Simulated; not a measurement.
All-electron atom: Lr2+ in [Rn] 5f14 7s1 (the NIST ground configuration). Method: Dirac Kohn-Sham, LDA (Slater exchange, Perdew-Wang correlation), spin-unpolarised, spherical densities, point nucleus; computed with a radial shooting solver on a logarithmic mesh with Libxc functionals.

Unscreened Slater integrals over Kohn-Sham orbitals (eV). Large and small components are both included. Empty in this configuration: 6d3/2.

\begin{tabular}{lr}
integral & value \\ \hline
F0(7s1/2,7s1/2) & 8.2683 \\
F0(7s1/2,5f7/2) & 10.427 \\
G3(7s1/2,5f7/2) & 0.59401 \\
F0(7s1/2,5f5/2) & 10.457 \\
G3(7s1/2,5f5/2) & 0.55644 \\
F0(7s1/2,6p3/2) & 9.9233 \\
G1(7s1/2,6p3/2) & 1.4960 \\
F0(7s1/2,6d3/2) & 9.0745 \\
G2(7s1/2,6d3/2) & 3.5387 \\
F0(5f7/2,5f7/2) & 24.664 \\
F2(5f7/2,5f7/2) & 12.160 \\
F4(5f7/2,5f7/2) & 7.9330 \\
F6(5f7/2,5f7/2) & 5.8256 \\
F0(5f7/2,5f5/2) & 25.065 \\
F2(5f7/2,5f5/2) & 12.371 \\
F4(5f7/2,5f5/2) & 8.0778 \\
G2(5f7/2,5f5/2) & 12.346 \\
G4(5f7/2,5f5/2) & 8.0646 \\
G6(5f7/2,5f5/2) & 5.9258 \\
F0(5f7/2,6p3/2) & 18.070 \\
F2(5f7/2,6p3/2) & 7.4248 \\
G2(5f7/2,6p3/2) & 4.3915 \\
G4(5f7/2,6p3/2) & 3.2856 \\
F0(5f7/2,6d3/2) & 13.230 \\
F2(5f7/2,6d3/2) & 3.9861 \\
G3(5f7/2,6d3/2) & 1.5954 \\
G5(5f7/2,6d3/2) & 1.2008 \\
F0(5f5/2,5f5/2) & 25.485 \\
F2(5f5/2,5f5/2) & 12.605 \\
F4(5f5/2,5f5/2) & 8.2413 \\
F0(5f5/2,6p3/2) & 18.211 \\
F2(5f5/2,6p3/2) & 7.3186 \\
G2(5f5/2,6p3/2) & 4.1353 \\
G4(5f5/2,6p3/2) & 3.1239 \\
F0(5f5/2,6d3/2) & 13.285 \\
F2(5f5/2,6d3/2) & 3.8675 \\
G1(5f5/2,6d3/2) & 1.9166 \\
G3(5f5/2,6d3/2) & 1.4667 \\
F0(6p3/2,6p3/2) & 15.569 \\
F2(6p3/2,6p3/2) & 8.4940 \\
F0(6p3/2,6d3/2) & 12.288 \\
F2(6p3/2,6d3/2) & 5.9244 \\
G1(6p3/2,6d3/2) & 6.8364 \\
G3(6p3/2,6d3/2) & 4.2319 \\
F0(6d3/2,6d3/2) & 10.556 \\
F2(6d3/2,6d3/2) & 5.5475 \\
\end{tabular}

The calculation behind this took 0.52 s on one thread (processor not recorded).
